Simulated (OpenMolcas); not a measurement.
**Pd2+: moving the ligands**

Pd2+ with 6 ligands (hydrogen cyanide (N-bound)) in tetragonal octahedral coordination (D4h) at 2.24 Å, the axial distance 2.061 Å. Ligand basis ANO-RCC-VDZP.
```
Pd    0.0000    0.0000    0.0000
N     2.2400    0.0000    0.0000
C     3.3900    0.0000    0.0000
H     4.4600    0.0000    0.0000
N     0.0000    2.2400    0.0000
C     0.0000    3.3900    0.0000
H     0.0000    4.4600    0.0000
N    -2.2400    0.0000    0.0000
C    -3.3900    0.0000    0.0000
H    -4.4600    0.0000    0.0000
N     0.0000   -2.2400    0.0000
C     0.0000   -3.3900    0.0000
H     0.0000   -4.4600    0.0000
N     0.0000    0.0000    2.0608
C     0.0000    0.0000    3.2108
H     0.0000    0.0000    4.2808
N     0.0000    0.0000   -2.0608
C     0.0000    0.0000   -3.2108
H     0.0000    0.0000   -4.2808
```

```yaml
Program: OpenMolcas
Method: "SS-CASPT2, IPEA 0.25 Eh, imaginary shift 0.1 Eh (closed shells correlated: 4s 4p and the ligand valence shells)"
Basis: ANO-RCC-VDZP [6s5p3d1f]
Scalar_Hamiltonian: DKH2, point nucleus
Active_space: 8 electrons in 5 orbitals (4d)
State_averaging: 2S+1 = 3 even, 10 roots; 2S+1 = 1 even, 15 roots
Spin-orbit_coupling: state interaction with AMFI integrals over the reference wave functions
```

Runs around this geometry, states (labels of D4, the rotations of D4h). Energies in cm-1 above the lowest state or level, χT in cm3 K/mol.

```tsv
R (Å)	Axial / equatorial distance	Ground state	First state of that spin	First gap with spin-orbit (degeneracies)	χT at 300 K	First state of another spin
2.18	0.92	3B1	3B2 19510	11 (2, 1)	1.230	1A1 6020
2.24	0.92	3B1	3B2 16400	12 (2, 1)	1.285	1A1 6730
2.3	0.92	3B1	3B2 13790	21 (2, 1)	1.340	1A1 7320
2.24	1.012	3B1	3E 15620	2 (1, 2)	1.346	1A1 9410
```

Taking the first state of the same spin as R^-n, n = -ln(13790 / 19510) / ln(2.3 / 2.18) = 6.5 between the shortest and longest distance.

Over all roots computed the reference weight is 0.56 in R = 2.18 in ratio = 0.92, 0.56 in R = 2.24 in ratio = 0.92, 0.56 in R = 2.3 in ratio = 0.92, 0.56 to 0.57 in R = 2.24 in ratio = 1.012; a low but even weight reflects the number of correlated electrons. Real 4d8 and 5d8 ions are as a rule square planar and diamagnetic. Ligand-to-metal charge-transfer states are missing. With no ligand orbital active B as a rule stays too high, so bands that hang on it stand too high and its fall with covalency is understated. With one d shell and no ligand orbital active, 10Dq can be off by a tenth or more. No π* orbital is active, which lowers the field, and the bond length is a model value, so 10Dq can be off either way by tens of per cent, and charge-transfer states below the high d-d states are missing. This shell can be high or low spin here, a state of another spin lies low, and with metal d orbitals alone active their balance is uncertain, so the ground spin may be wrong (holds for R = 2.18, ratio = 0.92; R = 2.24, ratio = 0.92; R = 2.3, ratio = 0.92). The least metal-like active orbital is 82 % on the metal (Löwdin) and no ligand orbital is active, so the numbers are rough (holds for R = 2.18, ratio = 0.92). The least metal-like active orbital is 84 % on the metal (Löwdin) and no ligand orbital is active, so the numbers are rough (holds for R = 2.24, ratio = 0.92). No measured value stands beside these numbers; the geometry was imposed, not optimised, and the real ion may take another.

Time and hardware: 4 timed runs behind this (inputs of 19 atoms) needed 5.1 to 9.3 min of wall time each, on one thread of various Arm Neoverse and Intel Xeon processors. Launch command: `OMP_NUM_THREADS=1 MOLCAS_MEM=2457 MOLCAS_PROJECT=a pymolcas a.inp > a.log`. The hosts were shared with other jobs, which can slow a run.
